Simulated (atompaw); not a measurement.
**Pseudopotential generation for oxygen (O): PAW (atompaw), PBEsol, scalar-relativistic.**

atompaw 4.2.0.5 was run on this input:

```
O 8
GGA-PBESOL scalarrelativistic loggrid 1500 logderivrange -4 5 226
2 2 0 0 0 0
2 0 1.5
2 1 4.5
0 0 0
c
v
v
2
1.10 0.85 0.95 0.60
y
-0.85
n
y
-0.3
n
y
0.15
y
1.45
n
custom rrkj gramschmidtortho sinc
bessel
1.10
1.10
1.10
1.10
1.05
1.10
PWSCFOUT
UPFDX 0.0125d0 UPFXMIN -7.d0 UPFZMESH 8.d0
END
```

Command:

```bash
atompaw < O.input > O.log
```

Resulting log (summary file):

```
Completed calculations for O (AE)

 Exchange-correlation type: GGA, Perdew-Burke-Ernzerhof modified (PBEsol)

 Radial integration grid is logarithmic
 r0 =   9.4606701E-04 h =   7.5685361E-03   n =      1500 rmax =   8.0000000E+01

 Scalar relativistic calculation

 AEatom converged in  28 iterations
   nz     =   8.00
   delta  =       9.199513019165E-17

 All Electron Orbital energies:
  n  l      occupancy      energy
  1  0      2.0000000E+00 -3.7713904E+01
  2  0      1.5000000E+00 -1.7672661E+00
  2  1      4.5000000E+00 -6.7547923E-01

 Total energy
   Total                    :     -148.95218662049754

 ---
 Completed calculations for O (SC)

 Exchange-correlation type: GGA, Perdew-Burke-Ernzerhof modified (PBEsol)

 Radial integration grid is logarithmic
 r0 =   9.4606701E-04 h =   7.5685361E-03   n =      1500 rmax =   8.0000000E+01

 Scalar relativistic calculation

 SCatom converged in   1 iterations
   nz     =   8.00
   delta  =       2.562900025874E-17

 Valence Electron Orbital energies:
  n  l      occupancy      energy
   2  0      1.5000000E+00 -1.7672661E+00
   2  1      4.5000000E+00 -6.7547923E-01

 Total energy
   Total                    :     -148.95218662146979
   Valence                  :      -40.09129216628910

 PAW parameters:
       lmax =            2
         rc =    1.1022892141817053
        irc =          934
   rc_shape =   0.85197932591784320
    rc_vloc =   0.95452083232980400
    rc_core =   0.60121166164927031
   Vloc: truncated form - Vps(r)=A.sin(qr)/r for r<rc
   Projector type: RRKJ pseudization + Gram-Schmidt ortho.
   Sinc^2 compensation charge shape zeroed at   8.5198E-01

 Number of basis functions     6
 No.   n  nodes  l      Energy         Cp coeff         Occ
  1    2    1    0   -0.1767266E+01  0.1000000E+01  0.1500000E+01
  2  999    2    0   -0.8500000E+00  0.3702097E-02  0.0000000E+00
  3    2    0    1   -0.6754792E+00  0.1000000E+01  0.4500000E+01
  4  999    1    1   -0.3000000E+00 -0.1970947E-03  0.0000000E+00
  5  999    0    2    0.1500000E+00  0.1000000E+01  0.0000000E+00
  6  999    1    2    0.1450000E+01  0.1912081E-02  0.0000000E+00

 Eigenvalues of overlap operator (in the basis of projectors):
    1        2.70824841E-01
    2        1.17722006E+00
    3        1.65333907E+00
    4        7.65851688E+00
    5        3.29624277E+01
    6        3.22167407E+03

 Orbital leakage outside PAW augmentation regions
   orb  is_core?  %out_of_sphere
   1 0    T           0.00
   2 0    F          45.87
   2 1    F          50.17

 Summary of PAW energies
   Total valence energy     :    -40.09138736264562
   Smooth energy            :     46.33198685600412
   One center               :    -86.42337421864974
   Smooth kinetic           :     19.65825446454304
   Vloc energy              :      5.52488107401504
   Smooth exch-corr         :     -6.49514249511526
   One-center xc            :     -9.45440257735546
```

The run took about 2.5 s on one core of a shared server CPU.
